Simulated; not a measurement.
The numbers below are computed, except where a source is named.
Coulomb parameter of the 5f shell of the protactinium ion Pa+ in the model configuration [Rn] 5f3 7s1, as a second difference U = [E(n + 0.5) + E(n - 0.5) - 2 E(n)] / (0.5)^2 with all orbitals relaxed. "Bare": the charge of the atom changes with n. "Screened": the 7s shell takes up the change at fixed total charge, which measures U(5f,5f) + U(7s,7s) - 2 U(5f,7s). Level of theory: scalar-relativistic Kohn-Sham, PBE, spin-unpolarised, spherical densities, point nucleus (a radial shooting solver on a logarithmic mesh with Libxc functionals).

| case | configuration | E - E(n) (eV) |
|---|---|---|
| start | [Rn] 5f3 7s1 | 0.000 |
| bare +0.5 | [Rn] 5f3.5 7s1 | -1.825 |
| bare -0.5 | [Rn] 5f2.5 7s1 | 4.130 |
| screened +0.5 | [Rn] 5f3.5 7s0.5 | 1.634 |
| screened -0.5 | [Rn] 5f2.5 7s1.5 | -1.104 |

U(bare) = 9.220 eV, U(screened by 7s) = 2.120 eV, against the Slater integral F0(5f,5f) = 14.746 eV with frozen orbitals.

Run times: 5 timed runs behind this took 0.19 to 0.23 s of wall time each (median 0.19 s), on one thread (processor not recorded).
